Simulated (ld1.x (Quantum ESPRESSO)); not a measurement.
Logarithmic derivatives: uranium, PAW

U, PAW, made with ld1.x (Quantum ESPRESSO) 7.5 (PBE, fully relativistic). Core [Xe] 4f14 5d10, reference 5f3 6s2 6p6 6d2 7s1 7p0. Waves: 6s (bound): rcut 2.00, rcutus 2.25 bohr; 7s (bound): rcut 2.00, rcutus 2.25 bohr; 6p (bound): rcut 2.35, rcutus 3.00 bohr; 7p (bound, empty): rcut 2.35, rcutus 3.00 bohr; 6d (bound): rcut 2.95, rcutus 3.60 bohr; 6d channel at 0.15 Ry: rcut 2.95, rcutus 3.60 bohr; 5f (bound): rcut 1.55, rcutus 1.80 bohr; 5f channel at 2.65 Ry: rcut 1.55, rcutus 1.80 bohr. Local part: all-electron potential smoothed inside 1.80 bohr (lloc = -1). Core correction: Bessel-smoothed model core inside 0.90 bohr. Augmentation charge: BESSEL, radius 1.30 bohr.

Open shells are filled in proportion to 2j + 1 (rel_dist='average').

The phase is arctan(r·u′/u) with u = r·R(r), unwrapped; energies in Ry, scanned from -5 to 5 Ry. A pole is an energy at which the radial function vanishes at the test radius. The pseudo phase is shifted by a multiple of π to meet the all-electron one at the reference energy, and phase errors are pseudo minus all-electron; the curves can meet again beyond the range given. Levels narrower than the energy grid can be missing from the lists of poles.

| channel | radius (bohr) | reference energy (Ry) | poles, all-electron | poles, pseudo | unbroken range about the reference energy with phases within 0.05 rad | phase error 1 Ry above the reference energy (rad) |
| --- | --- | --- | --- | --- | --- | --- |
| s | 3.89 | -0.29 | -3.42, 0.69 | -3.42, 0.68, 1.01, 4.87 | below 1.0 | -0.002 |
| p1/2 | 3.89 | -0.10 | -2.12, 1.38 | -2.12, -1.92, 1.06, 4.46 | -1.8 to 0.8 | -0.056 |
| p3/2 | 3.89 | -0.07 | -1.45, 1.87 | -2.71, -1.45, 1.30, 4.17 | -2.6 to 0.3 | -0.080 |
| d3/2 | 3.89 | -0.16 | 0.19, 3.36 | 0.19, 3.38 | the whole range | +0.000 |
| d5/2 | 3.89 | -0.13 | 0.27, 3.50 | 0.27, 3.22 | below 1.5 | -0.001 |
| f5/2 | 3.89 | -0.21 | -0.18, 2.22 | -0.18, 2.22 | the whole range | -0.000 |
| f7/2 | 3.89 | -0.15 | -0.12, 2.25 | -0.12, 2.25 | the whole range | -0.000 |

The ghost test of this file was not conclusive.

Phases in the d5/2 channel:

```json
{"E (Ry)": "-5.00", "all-electron": "1.454", "pseudo": "1.454"}
{"E (Ry)": "-4.74", "all-electron": "1.451", "pseudo": "1.451"}
{"E (Ry)": "-4.48", "all-electron": "1.448", "pseudo": "1.448"}
{"E (Ry)": "-4.22", "all-electron": "1.444", "pseudo": "1.444"}
{"E (Ry)": "-3.96", "all-electron": "1.440", "pseudo": "1.439"}
{"E (Ry)": "-3.70", "all-electron": "1.435", "pseudo": "1.435"}
{"E (Ry)": "-3.44", "all-electron": "1.429", "pseudo": "1.429"}
{"E (Ry)": "-3.18", "all-electron": "1.423", "pseudo": "1.423"}
{"E (Ry)": "-2.92", "all-electron": "1.417", "pseudo": "1.417"}
{"E (Ry)": "-2.66", "all-electron": "1.409", "pseudo": "1.409"}
{"E (Ry)": "-2.40", "all-electron": "1.399", "pseudo": "1.399"}
{"E (Ry)": "-2.14", "all-electron": "1.388", "pseudo": "1.388"}
{"E (Ry)": "-1.88", "all-electron": "1.375", "pseudo": "1.374"}
{"E (Ry)": "-1.62", "all-electron": "1.357", "pseudo": "1.357"}
{"E (Ry)": "-1.36", "all-electron": "1.333", "pseudo": "1.333"}
{"E (Ry)": "-1.10", "all-electron": "1.298", "pseudo": "1.298"}
{"E (Ry)": "-0.84", "all-electron": "1.241", "pseudo": "1.241"}
{"E (Ry)": "-0.58", "all-electron": "1.119", "pseudo": "1.119"}
{"E (Ry)": "-0.32", "all-electron": "0.656", "pseudo": "0.656"}
{"E (Ry)": "-0.06", "all-electron": "-1.092", "pseudo": "-1.092"}
{"E (Ry)": "0.20", "all-electron": "-1.523", "pseudo": "-1.523"}
{"E (Ry)": "0.46", "all-electron": "-1.660", "pseudo": "-1.660"}
{"E (Ry)": "0.72", "all-electron": "-1.755", "pseudo": "-1.756"}
{"E (Ry)": "0.98", "all-electron": "-1.864", "pseudo": "-1.866"}
{"E (Ry)": "1.24", "all-electron": "-2.052", "pseudo": "-2.061"}
{"E (Ry)": "1.50", "all-electron": "-2.559", "pseudo": "-2.614"}
{"E (Ry)": "1.76", "all-electron": "-3.719", "pseudo": "-3.816"}
{"E (Ry)": "2.02", "all-electron": "-4.280", "pseudo": "-4.326"}
{"E (Ry)": "2.28", "all-electron": "-4.472", "pseudo": "-4.503"}
{"E (Ry)": "2.54", "all-electron": "-4.566", "pseudo": "-4.592"}
{"E (Ry)": "2.80", "all-electron": "-4.622", "pseudo": "-4.648"}
{"E (Ry)": "3.06", "all-electron": "-4.662", "pseudo": "-4.690"}
{"E (Ry)": "3.32", "all-electron": "-4.694", "pseudo": "-4.726"}
{"E (Ry)": "3.58", "all-electron": "-4.720", "pseudo": "-4.762"}
{"E (Ry)": "3.84", "all-electron": "-4.745", "pseudo": "-4.802"}
{"E (Ry)": "4.10", "all-electron": "-4.770", "pseudo": "-4.857"}
{"E (Ry)": "4.36", "all-electron": "-4.797", "pseudo": "-4.953"}
{"E (Ry)": "4.62", "all-electron": "-4.830", "pseudo": "-5.212"}
{"E (Ry)": "4.88", "all-electron": "-4.874", "pseudo": "-6.514"}
```

Time and hardware: the calculation behind this took 5.1 s of wall time on one thread (processor not recorded).
